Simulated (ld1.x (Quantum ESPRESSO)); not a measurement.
# uranium (U): TM semilocal pseudisation with PBE, scalar-relativistic reference atom.

Input for ld1.x (Quantum ESPRESSO) 7.5:

```
&input
   title='U', zed=92., rel=1, dft='PBE', iswitch=3,
   config='[Rn] 5f3 6d2 7s1 7p0',
   nld=4, rlderiv=3.20, eminld=-5.0, emaxld=5.0, deld=0.02
 /
 &inputp
   pseudotype=1, tm=.true., lloc=1,
   nlcc=.true., rcore=0.80,
   file_pseudopw='U.pp', file_wfcaegen='ae.wfc', file_wfcncgen='nc.wfc'
 /
4
6S  1  0   2.00   0.00  2.00  2.00  0.0
6D  3  2   2.00   0.00  2.95  2.95  0.0
5F  4  3   3.00   0.00  1.20  1.20  0.0
6P  2  1   6.00   0.00  1.95  1.95  0.0
 &test
   configts(1)='5f3 6s2 6p6 6d2 7s1 7p0'
 /
```

Command:

```bash
ld1.x < U.in > U.out
```

Resulting log (shortened: banner, matrices, multipoles, cross overlaps and the repeated all-electron block are left out):

```
[... start of the log left out ...]
     Computing the partial wave expansion
     R is outside the sphere for l=    0 j= 0.00
       no projector for channel:   1
     R is outside the sphere for l=    2 j= 0.00
     R is outside the sphere for l=    3 j= 0.00

     ---------------------- Testing the pseudopotential ----------------------

     U
     scalar relativistic calculation

     atomic number is 92.00   valence charge is 14.00
     dft =PBE   lsd =0 sic =0 latt =0  beta=0.20 tr2=1.0E-14
     mesh =1291 r(mesh) =  99.80432 xmin = -7.00 dx = 0.01250

     n l     nl             e AE (Ry)        e PS (Ry)    De AE-PS (Ry)
     4 3     5F   1( 3.00)       -0.18746       -0.02190       -0.16557  !
     1 0     6S   1( 2.00)       -3.45479       -0.00000       -3.45479  !
     2 1     6P   1( 6.00)       -1.65114       -0.00000       -1.65114  !
     3 2     6D   1( 2.00)       -0.13784       -0.00000       -0.13784  !
     2 0     7S   1( 1.00)       -0.28766       -0.00000       -0.28766  !
     3 1     7P   1( 0.00)       -0.07578       -0.09130        0.01551  !

     eps = 2.3E+00  iter =201

     Etot =  -55957.985499 Ry,  -27978.992750 Ha, -761347.178482 eV
     Etotps =   -86.862138 Ry,     -43.431069 Ha,   -1181.819595 eV

     Ekin =      49.800959 Ry,      24.900479 Ha,     677.576563 eV
     Encl =     -84.885931 Ry,     -42.442965 Ha,   -1154.931927 eV
     Ehrt =      23.547563 Ry,      11.773782 Ha,     320.380921 eV
     Ecxc =     -73.309649 Ry,     -36.654824 Ha,    -997.428582 eV
     (Ecc =     -64.063864 Ry,     -32.031932 Ha,    -871.633275 eV)
     Epseu=      -2.015081 Ry,      -1.007540 Ha,     -27.416570 eV

     ---------------------- End of pseudopotential test ----------------------
```

The run took about 3.1 s on one core of a shared server CPU.
